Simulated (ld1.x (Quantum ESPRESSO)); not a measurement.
# einsteinium TM semilocal: all-electron and pseudo phase curves

```
Element                 : Es (Z = 99)
Generator               : ld1.x (Quantum ESPRESSO) 7.5
Type                    : norm-conserving Troullier–Martins (semilocal form)
Functional              : LDA (PZ)
Relativity              : scalar-relativistic
Frozen core             : [Rn]
Valence charge          : 13
Reference configuration : 5f11 6d0 7s2 7p0
Partial waves           : 7s (bound): rc 3.00 bohr; 7p (bound, empty): rc 3.90 bohr; 5f (bound): rc 1.35 bohr; 6d (bound, empty): rc 4.15 bohr
Local potential         : the d channel
Core correction         : none
```

The phase is arctan(r·u′/u) with u = r·R(r), unwrapped; energies in Ry, scanned from -2 to 5 Ry. A pole is an energy at which the radial function vanishes at the test radius. The pseudo phase is shifted by a multiple of π to meet the all-electron one at the reference energy, and phase errors are pseudo minus all-electron; the curves can meet again beyond the range given. Levels narrower than the energy grid can be missing from the lists of poles. n/a: not evaluated, since a narrow level or a reset projector energy made the automatic matching unsafe.

Problem. For each channel, where are the poles, and over which energies does the pseudopotential scatter like the atom?

Solution.

```
channel  radius (bohr)  reference energy (Ry)  poles, all-electron  poles, pseudo  unbroken range about the reference energy with phases within 0.05 rad  phase error 1 Ry above the reference energy (rad)
      s           4.48                  -0.31           0.08, 2.87     0.07, 2.47                                                              below 0.9                                             -0.018
      p           4.48                  -0.07    -1.80, 0.87, 4.03     0.78, 2.77                                                            -1.8 to 1.0                                             -0.038
      d           4.48                  -0.06           0.16, 2.21     0.16, 2.34                                                              below 0.7                                             +0.313
      f           4.48                  -0.34           1.62, 4.28     1.62, 4.30                                                                    n/a                                                n/a
```

Phases in the s channel:

| E (Ry) | all-electron | pseudo |
| --- | --- | --- |
| -2.00 | 1.393 | 1.393 |
| -1.76 | 1.377 | 1.377 |
| -1.52 | 1.356 | 1.356 |
| -1.28 | 1.325 | 1.325 |
| -1.04 | 1.276 | 1.275 |
| -0.80 | 1.176 | 1.175 |
| -0.56 | 0.848 | 0.846 |
| -0.32 | -0.853 | -0.853 |
| -0.08 | -1.459 | -1.460 |
| 0.16 | -1.611 | -1.613 |
| 0.40 | -1.701 | -1.707 |
| 0.64 | -1.793 | -1.807 |
| 0.88 | -1.939 | -1.986 |
| 1.12 | -2.322 | -2.585 |
| 1.36 | -3.579 | -3.997 |
| 1.60 | -4.291 | -4.426 |
| 1.84 | -4.493 | -4.566 |
| 2.08 | -4.584 | -4.639 |
| 2.32 | -4.637 | -4.687 |
| 2.56 | -4.675 | -4.727 |
| 2.80 | -4.704 | -4.767 |
| 3.04 | -4.730 | -4.815 |
| 3.28 | -4.755 | -4.894 |
| 3.52 | -4.781 | -5.102 |
| 3.76 | -4.813 | -6.542 |
| 4.00 | -4.855 | -7.547 |
| 4.24 | -4.922 | -7.709 |
| 4.48 | -5.060 | -7.775 |
| 4.72 | -5.520 | -7.814 |
| 4.96 | -6.982 | -7.843 |

Timing: the run behind this took 3 s of wall time on one thread (processor not recorded).
